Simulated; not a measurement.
Input (CCSD(T)/aug-cc-pVTZ):

Input:
```yaml
crystal:
  periodic: [false, false, false]
  atoms:
    - {symbol: C, position_ang: [-0.80042926, -0.57525835, -0.26166469]}
    - {symbol: C, position_ang: [0.51326869, -0.37783938, -0.03810045]}
    - {symbol: O, position_ang: [0.02321352, 0.80488291, 0.22491673]}
    - {symbol: H, position_ang: [1.53725527, -0.72047688, -0.00074301]}
basis:
  gaussian:
    orbitals: aug-cc-pVTZ
magnetization: {spin_polarized: true, initial_magnetization: 1}
correlation: {method: ccsd_t, electrons: outside_noble_gas}
```

Output:

```
Functional definition: HF
integrals: 0.72 GiB planned
966 factors; integrals over basis functions are off by at most 9.0e-4 eV
mean field: 0.45 GiB planned
mean field evaluation 1: about -4108.6881 eV, gradient 1.7e1 eV
mean field evaluation 2: about -4108.6895 eV, gradient 1.7e1 eV
mean field evaluation 4: about -4110.1788 eV, gradient 3.1e0 eV
mean field evaluation 8: about -4110.3242 eV, gradient 3.7e-1 eV
mean field evaluation 16: about -4110.3370 eV, gradient 1.4e-6 eV
mean field evaluation 32: about -4108.2902 eV, gradient 3.0e-2 eV
mean field evaluation 64: about -4107.3414 eV, gradient 6.4e-1 eV
mean field evaluation 96: about -4107.3501 eV, gradient 2.9e-1 eV
mean field -4110.33703093 eV, -151.0520998002 hartree, gradient 1.4e-6 eV, S^2 0.816687; 1 other end points of the search recorded, 0 dependent functions left out
determinant -4110.33703093 eV, -151.0520998002 hartree, with singles and doubles -4124.81259739 eV, -151.5840670559 hartree
determinant -4108.29024605 eV, -150.9768818434 hartree, with singles and doubles -4122.21416152 eV, -151.4885762989 hartree
3 core orbitals not correlated
reference -4110.33703093 eV, -151.0520998002 hartree; 8, 7 occupied and 150, 151 virtual orbitals, 966 factors
second order -13.85094193 eV of doubles, -0.00000000 eV of singles
coupled cluster: 1.95 GiB planned
cycle   1  -14.30391253 eV  change    -1.1e0 eV  update   2.5e-2
cycle   2  -14.34814367 eV  change   -4.4e-2 eV  update   6.8e-3
cycle   3  -14.34578095 eV  change    2.4e-3 eV  update   4.0e-3
cycle   4  -14.34925133 eV  change   -3.5e-3 eV  update   2.0e-3
cycle   5  -14.35158826 eV  change   -2.3e-3 eV  update   1.1e-3
cycle   6  -14.35286084 eV  change   -1.3e-3 eV  update   5.6e-4
cycle   7  -14.35298952 eV  change   -1.3e-4 eV  update   2.2e-4
cycle   8  -14.35312406 eV  change   -1.3e-4 eV  update   1.2e-4
cycle   9  -14.35299905 eV  change    1.3e-4 eV  update   6.1e-5
cycle  10  -14.35297121 eV  change    2.8e-5 eV  update   3.2e-5
cycle  11  -14.35297302 eV  change   -1.8e-6 eV  update   1.2e-5
coupled cluster: 1.96 GiB planned
perturbative correction -0.78781147 eV, -0.0289515376 hartree
Total energy: -4125.47781542 eV, -151.6085133675 hartree
```

It need not be the lowest isomer of its formula.
